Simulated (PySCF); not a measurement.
Gas-phase reaction: 3 Si(OH)₃OCH₃ ⇌ 3 Si(OH)₄ + C₃H₆ (cyclic)

Energies from PySCF, thermal terms from the rigid-rotor harmonic-oscillator model, ideal gas at 1 bar. † marks an energy on the PBE0/def2-TZVP geometry and frequencies; other levels use their own. MP2 and CCSD(T) freeze the core. 6-31G* has spherical d functions here. All species are closed-shell singlets. B3LYP is the form with VWN-RPA correlation. No R ln 2 is added for the mirror-image form of Si(OH)₃OCH₃. Si(OH)₃OCH₃: computed as isolated molecules; such fragments, hydroxides, amides, oligomers or adducts are transient or little studied in the gas. MP2 isn't extrapolated to the basis-set limit; its ΔH°(298 K) is -43.0 kJ in def2-SVP and -70.3 kJ in def2-TZVPP. CCSD(T) isn't extrapolated to the basis-set limit. The harmonic model lacks anharmonicity and excited electronic states, which grow with temperature; levels with a mode under 35 cm⁻¹ are left out. Internal rotation in Si(OH)₃OCH₃, Si(OH)₄ is treated as a harmonic vibration of one conformer, which makes the entropy rough.

| level | ΔE electronic, kJ | ΔH°(298 K), kJ | ΔS°(298 K), J/K | ΔG°(600 K), kJ |
|---|---|---|---|---|
| B3LYP/6-31G* | 42 | 27 | 90 | -27 |
| CCSD(T)/def2-SVP† | -11 | -23 | 90 | -78 |
| HF/6-31G* | 32 | 16 | 91 | -38 |
| M06-2X/def2-TZVP† | -30 | -42 | 90 | -96 |
| MP2/def2-SVP† | -31 | -43 | 90 | -97 |
| PBE/def2-SVP | -8 | -19 | 89 | -73 |
| PBE/def2-TZVP† | -41 | -53 | 90 | -108 |
| PBE0/def2-SVP† | -15 | -26 | 90 | -81 |
| ωB97M-V/def2-TZVP† | -30 | -42 | 90 | -96 |
ΔH° is lowest at PBE/def2-TZVP† and highest at B3LYP/6-31G*. No reference value is set beside these.
